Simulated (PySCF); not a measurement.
Identify the unknown among the candidates.

All candidates are C6H14O2.

- Triplet: lowest triplet excitation (Tamm–Dancoff): 6.52 eV [TDA PBE0/def2-SVPD]
- XPS: C1s 290.3, C1s 290.4, C1s 290.7, C1s 290.8, C1s 291.6, C1s 292.3, O1s 537.6, O1s 538.8 eV [ΔSCF SCAN, pcX-2 on the ionised atom, pcseg-1 elsewhere, spin-free X2C]
- UV, strongest line: among the 10 lowest singlet transitions: S6 at 7.87 eV (157 nm, f = 0.029) [TDDFT PBE0/def2-SVPD]
- 13C NMR: chemical shifts (computed TMS as zero) by class: 72.0 (1 C), 65.1 (1 C), 49.8 (1 C), 35.0 (1 C), 29.4 (1 C), 25.8 (1 C) ppm [GIAO PBE0/pcSseg-1]
- 1H NMR: chemical shifts (computed TMS as zero) by class: 4.05 (1 H), 4.05 (1 H), 1.42 (1 H), 1.28 (3 H), 1.22 (3 H), 1.09 (3 H), 0.96 (1 H), 0.12 (1 H) ppm [GIAO PBE0/pcSseg-1]
- Dipole: 3.70 D [PBE0/def2-SVPD]
- Rotational structure: rotational constants A, B, C: 3.292, 1.270, 1.174 GHz [PBE0-D3(BJ)/def2-SVP]

The electronic properties come from PySCF, for the isolated species, density fitting. Levels stand in brackets. The structure is a single PBE0-D3(BJ)/def2-SVP conformer in the gas phase; no vibrational or solvent corrections. NMR classes are plain means over equivalent atoms (diastereotopic ones count apart unless rotation or inversion swaps them), as if these changed places fast.

Task: Which candidate is it?
A. `OCCCCCCO`
B. `CCCC(OC)OC`
C. `C[C@H](O)CC(C)(C)O`

Result: C. It is `C[C@H](O)CC(C)(C)O`. Numbering: `[CH3:1][C@H:2]([OH:3])[CH2:4][C:5]([CH3:6])([CH3:7])[OH:8]`. Its formula, C6H14O2, gives 0 degrees of unsaturation, so no ring and no π bond. 6 carbons fall into 6 classes; from least to most shielded: carbinol carbon (C–OH) [C5] (72.0 ppm), carbinol carbon (C–OH) [C2] (65.1 ppm), chain CH2 carbon [C4] (49.8 ppm), methyl carbon [C6] (35.0 ppm), methyl carbon [C7] (29.4 ppm), methyl carbon [C1] (25.8 ppm). Hydrogen classes from least to most shielded: 1 H on a carbinol carbon (C–OH), C2 (4.05 ppm), 1 H on an alcohol oxygen, O3 (4.05 ppm), 1 H on a chain CH2 carbon, C4 (1.42 ppm), 3 H on a methyl carbon, C7 (1.28 ppm, a mean of values up to 1.1 ppm apart in this geometry), 3 H on a methyl carbon, C6 (1.22 ppm), 3 H on a methyl carbon, C1 (1.09 ppm, a mean of values up to 0.9 ppm apart in this geometry), 1 H on a chain CH2 carbon, C4 (0.96 ppm), 1 H on an alcohol oxygen, O8 (0.12 ppm). The core levels belong to: C1s 290.3 eV, methyl carbon [C1]; C1s 290.4 eV, chain CH2 carbon [C4]; C1s 290.7 eV, methyl carbon [C6]; C1s 290.8 eV, methyl carbon [C7]; C1s 291.6 eV, carbinol carbon (C–OH) [C2]; C1s 292.3 eV, carbinol carbon (C–OH) [C5]; O1s 537.6 eV, alcohol oxygen [O3]; O1s 538.8 eV, alcohol oxygen [O8]. The optimised geometry has point group C1 and is an asymmetric top.

The others, at the same levels:
- `OCCCCCCO` fails: its computed core binding energies are C1s 290.6 (×2), C1s 290.7 (×2), C1s 292.1 (×2), O1s 538.7 (×2) eV, rotational constant A is 12.006 GHz (against 3.292 GHz) and smallest rotational constant is 0.471 GHz (against 1.174 GHz).
- `CCCC(OC)OC` fails: it has 5 carbon classes against 6; its computed 13C shifts are 106.6 (1 C), 54.7 (2 C), 35.2 (1 C), 16.0 (1 C), 15.5 (1 C) ppm, 1H shifts are 3.87 (1 H), 3.24 (6 H), 1.38 (2 H), 1.29 (2 H), 0.87 (3 H) ppm and lowest triplet excitation (Tamm–Dancoff) is 6.87 eV (against 6.52 eV).

Each candidate is one conformer, not necessarily the lowest. Dipoles, sizes and rotational constants follow the conformer. The torsions of the flexible species, by atom-mapped SMILES:
- `[CH3:1][C@H:2]([OH:3])[CH2:4][C:5]([CH3:6])([CH3:7])[OH:8]`: C1–C2–C4–C5 -174°, C2–C4–C5–C6 -175°, H–O3–C2–C1 -162°, H–O8–C5–C4 174°
- `[CH3:1][CH2:2][CH2:3][CH:4]([O:5][CH3:6])[O:7][CH3:8]`: C1–C2–C3–C4 179°, C2–C3–C4–O5 61°, C3–C4–O5–C6 176°, C3–C4–O7–C8 -82°

The conformers of `OCCCCCCO` aren't listed.

Run times: 8 timed runs behind this (inputs of 22 atoms) needed 38 s to 9.5 min of wall time each (median 2.2 min), on one thread (processor not recorded). Of these: PBE0/pcSseg-1 NMR shielding (2 runs), 38 to 60 s each; PBE0-D3(BJ)/def2-SVP geometry optimisation (2 runs), 80 s to 2.3 min each; TDDFT PBE0/def2-SVPD (2 runs), 8.6 to 9.5 min each. The times give a sense of scale, and aren't a controlled comparison.
